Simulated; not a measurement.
Values are calculated unless marked as measured or tabulated.
Np+, configuration [Rn] 5f6 (not the ground configuration).

Level of theory: non-relativistic Kohn-Sham, PBE, spin-polarised, spherical densities, point nucleus; open shells are filled with parallel spins first (spin-orbit coupling, left out, can overturn this in heavy ions); relativity is left out, which matters for an element this heavy (a radial shooting solver on a logarithmic mesh with Libxc functionals).

Energy parts (Ry):
| part | energy |
|---|---|
| total | -52671.7375 |
| kinetic | 52661.2102 |
| electron-nucleus | -124984.3966 |
| Hartree | 20538.7034 |
| exchange-correlation | -887.2545 |

Orbitals (lengths in bohr, moments of r in powers of bohr; <r^-3> diverges for s and p1/2):
1s up: occ. 1; eigenvalue (Ry) -7550.582
1s down: occ. 1; eigenvalue (Ry) -7550.582
2s up: occ. 1; eigenvalue (Ry) -1311.790
2s down: occ. 1; eigenvalue (Ry) -1311.786
2p up: occ. 3; eigenvalue (Ry) -1269.589; <r^-3> 29100
2p down: occ. 3; eigenvalue (Ry) -1269.588; <r^-3> 29100
3s up: occ. 1; eigenvalue (Ry) -331.2031
3s down: occ. 1; eigenvalue (Ry) -331.1497
3p up: occ. 3; eigenvalue (Ry) -310.5178; <r^-3> 6601
3p down: occ. 3; eigenvalue (Ry) -310.4689; <r^-3> 6602
3d up: occ. 5; eigenvalue (Ry) -271.8758; <r^-3> 1203
3d down: occ. 5; eigenvalue (Ry) -271.8404; <r^-3> 1203
4s up: occ. 1; eigenvalue (Ry) -83.52307
4s down: occ. 1; eigenvalue (Ry) -83.50368
4p up: occ. 3; eigenvalue (Ry) -73.94522; <r^-3> 1711
4p down: occ. 3; eigenvalue (Ry) -73.92436; <r^-3> 1710
4d up: occ. 5; eigenvalue (Ry) -56.08325; <r^-3> 286.3
4d down: occ. 5; eigenvalue (Ry) -56.05769; <r^-3> 286.2
4f up: occ. 7; eigenvalue (Ry) -31.31958; <r^-3> 73.93
4f down: occ. 7; eigenvalue (Ry) -31.27814; <r^-3> 73.93
5s up: occ. 1; eigenvalue (Ry) -17.91813
5s down: occ. 1; eigenvalue (Ry) -17.72384
5p up: occ. 3; eigenvalue (Ry) -14.20774; <r^-3> 405.4
5p down: occ. 3; eigenvalue (Ry) -14.00025; <r^-3> 409.5
5d up: occ. 5; eigenvalue (Ry) -7.73302; <r^-3> 56.01
5d down: occ. 5; eigenvalue (Ry) -7.49852; <r^-3> 56.73
5f up: occ. 6; eigenvalue (Ry) -0.58808; <r^-3> 6.468
5f down: occ. 0; eigenvalue (Ry) -0.35897; <r^-3> 6.072
6s up: occ. 1; eigenvalue (Ry) -2.62655
6s down: occ. 1; eigenvalue (Ry) -2.43808
6p up: occ. 3; eigenvalue (Ry) -1.64887; <r^-3> 57.64
6p down: occ. 3; eigenvalue (Ry) -1.49825; <r^-3> 52.91

The highest occupied level is 5f up at -8.001 eV. Summed over all electrons, <r^2> = 66.30 bohr^2, which gives a Langevin (diamagnetic) susceptibility term of -52.5 x 10^-6 cm^3/mol. The spin density at the nucleus is -0.257 e/bohr^3 (1s 0.004, 2s -0.254, 3s -0.744, 4s 0.279, 5s -3.939, 6s 4.397). Virial ratio -V/T = 2.00020. Spin moment in Bohr magnetons: 6.

Timing: the calculation behind this took 0.3 s (wall time) on one thread (processor not recorded).
